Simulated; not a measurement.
The same path of Cl₂F₂H₄HfSi (10 atoms, charge 0, multiplicity 1) was run twice with different band settings. Lost on the way: Si6–H10. Made: Hf1–Si6, Cl2–H10.

Level of theory: RKS PBE-D4/def2-SVP.

Relaxed end points:

```xyz
10
Properties=species:S:1:pos:R:3
Hf -0.175 -0.192 0.165
Cl -0.470 -0.890 2.400
F 1.648 -0.124 -0.408
Cl -1.494 1.656 -0.505
F -0.875 -1.638 -0.853
Si 1.338 2.933 1.253
H 2.591 3.095 2.061
H 1.628 3.049 -0.212
H 0.278 3.901 1.683
H 0.821 1.538 1.555
```

```xyz
10
Properties=species:S:1:pos:R:3
Hf -0.086 0.353 -0.198
Cl 1.206 -0.459 2.248
F 1.283 -0.742 -0.967
Cl -0.971 1.579 -1.992
F -1.601 -0.442 0.660
Si 0.826 2.689 0.993
H 1.547 2.360 2.324
H 1.878 3.456 0.228
H -0.237 3.670 1.427
H 1.444 0.862 2.415
```

Common settings: movable images 7; climbing image yes; spring 5.0 eV/Å²; optimiser quadratic models (default); force threshold 0.05 eV/Å; iteration limit 60; end points relaxed.

| run | start path |
| --- | --- |
| 1 | through a guess of the saddle point |
| 2 | straight line |

Task: What does each run give, and how far can it be trusted?

Result: Run 1: converged after 25 iterations, highest image 1.903 eV above the first end. A vibrational analysis at the climbing image gives one clearly imaginary mode, 381i cm⁻¹: a first-order saddle point.
Run 2: converged after 14 iterations, highest image 1.903 eV above the first end. Another band between the same ends (7 images) ends at a top of the same energy, where a vibrational analysis finds 1 clearly imaginary mode.
The orbitals stay closed-shell, which can raise the energy where a bond breaks towards radicals; this wasn't checked here.

Wall-clock times: PBE-D4/def2-SVP relaxation (2 runs, 10 atoms), 27 to 58 s each; PBE-D4/def2-SVP vibrational analysis, 88 s; PBE-D4/def2-SVP path search (2 runs, 10 atoms), 3.7 to 6.4 min each. They ran on 4 threads of Intel Xeon Platinum 8259CL (Skylake/Cascade Lake). Launch command: `dft run input.yaml --threads 4 --pin off --max-ram 5120MiB --backend cpu --events-out ev --progress --plain --runs-dir out`. Each time covers all that its run computed. The hosts were shared with other jobs. The program was a development build.
